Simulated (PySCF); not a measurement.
Results of a calculation; reference values are marked as such.
## SiGe2H8N2F

SiGe2H8N2F is a small molecule (built as: Ge site whose three back bonds go to NHSiH3, GeH3, F; end group NH), neutral, doublet. The structure, one conformer, was relaxed in the gas phase by PBE0-D3(BJ)/def2-SVP. No frequency run checks that it is a minimum.

SMILES: [NH][Ge]([F])([GeH3])[NH][SiH3]

```tsv
atom	x (Å)	y (Å)	z (Å)
Ge1	-0.102	-0.757	-0.292
N2	0.776	0.286	0.900
Si3	0.049	1.113	2.259
Ge4	0.378	-0.276	-2.617
F5	0.331	-2.437	-0.013
N6	-1.881	-0.493	0.142
H7	1.780	0.374	0.782
H8	1.177	1.591	3.116
H9	-0.819	0.191	3.051
H10	-0.772	2.293	1.854
H11	0.026	1.192	-2.899
H12	1.879	-0.502	-2.861
H13	-0.441	-1.200	-3.531
H14	-2.388	-1.391	0.125
```

EPR values by unrestricted B3LYP, IGLO-III on F N Si, def2-TZVP-core on Ge, pcH-1 on H (-core: s and p functions uncontracted, three tight s functions added).

(1) Predict g and the largest hyperfine couplings. Where does the spin sit?

(2) How do the isotropic couplings move with BHandHLYP?

Results:

(1) g = 2.0021, 2.0031, 2.0078. The spin sits on N6 (101 %, bonded to 1 Ge + 1 H) by Mulliken populations.
```
atom  isotope  isotropic (MHz)  dipolar, principal values (MHz)
  N6      14N             26.6               -41.7, -40.4, 82.1
 H14       1H            -56.9                -50.7, -8.4, 59.1
  F5      19F              5.0                 -8.9, -6.6, 15.5
 H12       1H             19.1                  -1.0, -0.3, 1.3
 Ge1     73Ge             16.6                   -0.7, 0.0, 0.7
 Ge4     73Ge            -11.2                   -3.8, 1.8, 2.0
```

(2) N6 26.6 to 36.1 MHz, H14 -56.9 to -66.1 MHz, F5 5.0 to 2.1 MHz, H12 19.1 to 14.9 MHz.

Hyperfine couplings lack scalar relativity, which matters from Cu on.

Time and hardware: of two timed runs behind this (inputs of 14 atoms), the shorter took 4.6 min of wall time and the longer 5.3 min, on one thread of AMD EPYC 9R45. The hosts were shared, so the times are rough.
